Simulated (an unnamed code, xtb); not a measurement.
## Two structures of CHAlBP+

We compare I, a doublet given by its coordinates, with II, a doublet given by its coordinates. Both are isolated ions in the gas phase, relaxed with PBE0-D3(BJ)/def2-SVP.

I (Å):

```xyz
5

C    -0.2369    0.9322   -1.2790
Al   -0.0903   -2.3965   -0.3547
B    -0.1181   -0.2778   -0.4874
P    -0.0019    1.3431    0.3748
H    -0.3759    1.4464   -2.2332
```

Close contacts (Å): C1–B3 1.45, C1–P4 1.72, Al2–B3 2.12, B3–P4 1.84, C1–H5 1.09.

II (Å):

```xyz
5

C    -0.0619    0.7708   -0.8827
Al    0.2109    2.0934   -2.3808
B    -0.5173   -0.5996   -0.6161
P     0.0840    0.5524    0.7891
H    -0.9397   -1.6831   -0.8696
```

Close contacts (Å): C1–Al2 2.02, C1–B3 1.47, C1–P4 1.69, B3–P4 1.91, B3–H5 1.19.

**Question.** Which of the two would you expect CCSD(T)/def2-SVP electronic energies to favour?

**Answer.** Structure II; the calculation gives E(II) − E(I) = −5.17 kJ/mol.

How the difference moves with the method:

```csv
level,geometry,E(II) − E(I) (kJ/mol),departure from the last row (kJ/mol),"job, with rough time for the two"
GFN2-xTB,GFN2-xTB,−68.72,−63.55,optimisation
HF/STO-3G,GFN2-xTB,−4.99,+0.17,"single point, 0.82 s"
r2SCAN-D4/def2-SVP,GFN2-xTB,−10.25,−5.08,"single point, 3.7 s"
PBE0-D3(BJ)/def2-SVP,PBE0-D3(BJ)/def2-SVP,−3.97,+1.20,"optimisation, 35 s"
HF/def2-SVP,PBE0-D3(BJ)/def2-SVP,+8.29,+13.46,part of the CCSD(T) run
MP2/def2-SVP,PBE0-D3(BJ)/def2-SVP,+2.97,+8.14,part of the CCSD(T) run
CCSD(T)/def2-SVP,PBE0-D3(BJ)/def2-SVP,−5.17,,"single point, 7.2 s"
```

HF/def2-SVP, MP2/def2-SVP put the two in the other order. The largest departure from CCSD(T)/def2-SVP is that of GFN2-xTB, 63.55 kJ/mol.

With harmonic frequencies from PBE0-D3(BJ)/def2-SVP (ideal gas, rigid rotor, one conformer each, 298.15 K, 1 atm): on the last row, ΔE + ΔZPE = −10.79, ΔH = −10.64, ΔG = −10.15 kJ/mol.

Open shells are spin-unrestricted, with notable spin contamination under HF/STO-3G. The correlated steps freeze 12 core orbitals. Run with the unnamed code, xtb 6.7.1; the last row on 1 thread of Intel(R) Xeon(R) 6975P-C (Granite Rapids) on a shared host.
